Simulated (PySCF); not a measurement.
Mean polarisability (bohr³) of eight compounds of closed-shell metals: PBE beside M06-2X, computed with PySCF for isolated molecules in the bases named; differences from unrounded values. The eight are the first of their class met in an unordered collection, after screening for sound electronic states; none was chosen by its value. Each molecule has one DFT geometry for both levels.

| molecule | basis | M06-2X | PBE | difference |
|---|---|---|---|---|
| C₂H₆MgSe, SMILES [SeH][Mg][CH2]C | def2-TZVP | 83.3 | ? | ? |
| Zn(NH2)(SMe) (CH₅NSZn), SMILES C[S][Zn][NH2] | def2-TZVP | 62.8 | 68.3 | 5.5 |
| GaFBr2, SMILES [F][Ga]([Br])[Br] | def2-TZVP | 61.8 | ? | ? |
| CF₂GaNO, SMILES O=C=[N][Ga]([F])[F] | def2-TZVP | 39.6 | 43.8 | 4.2 |
| Zn(Et)(NH2) (C₂H₇NZn), SMILES [Zn]([CH2]C)[NH2] | def2-TZVP | 56.6 | 62.0 | 5.3 |
| Al(F)(OH)(OSiH3) (AlFH4O2Si), SMILES [OH][Al]([F])[O][SiH3] | def2-TZVP | 50.4 | 55.4 | 5.0 |
| C₃H₇AlO, SMILES C=[CH][AlH][O]C | def2-TZVP | 65.2 | 69.9 | 4.7 |
| Be(SMe)(SeH) (CH₄BeSSe), SMILES C[S][Be][SeH] | def2-TZVPD | 80.4 | ? | ? |

Task: Fill in the missing entries. (An estimate is asked for; the answer gives what the named calculation found.)

Result: 
- GaFBr2, SMILES [F][Ga]([Br])[Br], PBE: 66.1
- GaFBr2, SMILES [F][Ga]([Br])[Br], difference: 4.3
- Be(SMe)(SeH) (CH₄BeSSe), SMILES C[S][Be][SeH], PBE: 85.8
- Be(SMe)(SeH) (CH₄BeSSe), SMILES C[S][Be][SeH], difference: 5.4
- C₂H₆MgSe, SMILES [SeH][Mg][CH2]C, PBE: 88.8
- C₂H₆MgSe, SMILES [SeH][Mg][CH2]C, difference: 5.5

PBE lies below M06-2X in 0 and above it in 8 of the eight; the mean signed difference is 5.0 and the largest 5.5 bohr³.
